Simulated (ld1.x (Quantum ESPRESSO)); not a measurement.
# LDA (PZ) TM dataset for lawrencium (Lr), scalar-relativistic all-electron reference.

ld1.x (Quantum ESPRESSO) 7.5 input, shortened:

```
&input
   title='Lr', zed=103., rel=1, dft='PZ', iswitch=3,
   config='[Rn] 5f13.5 6d0.5 7s2 7p1'
 /
 &inputp
   pseudotype=2, tm=.true., lloc=1,
   nlcc=.false.
 /
4
7S  1  0   2.00   0.00  2.85  2.85  0.0
6D  3  2   0.50   0.00  3.65  3.65  0.0
5F  4  3  13.50   0.00  1.00  1.00  0.0
7P  2  1   1.00   0.00  2.90  2.90  0.0
 &test
   configts(1)='5f13.5 6d0.5 7s2 7p1'
 /
```

* Cutoffs needed: 230 Ry and over 300 Ry (the cutoffs (Ry, on a coarse ladder) from which the occupation-weighted sum of valence levels, in a spherical-Bessel basis at the reference potential, stays within 10 and 1 mRy of its value at 400 Ry)
* Ghost test: ghost state, extra bound levels that the all-electron valence spectrum of the same l lacks: s at -37.6 eV; a true bound ghost makes a file unfit for plane-wave use (spherical-Bessel basis up to 400 Ry, 20 bohr box)
* Largest excitation error: -350 meV (all-electron minus pseudo) for 5f14 6d0 7s2 7p0, out of 7 test configurations

The run behind this took 2.4 s of wall time on one thread (processor not recorded).
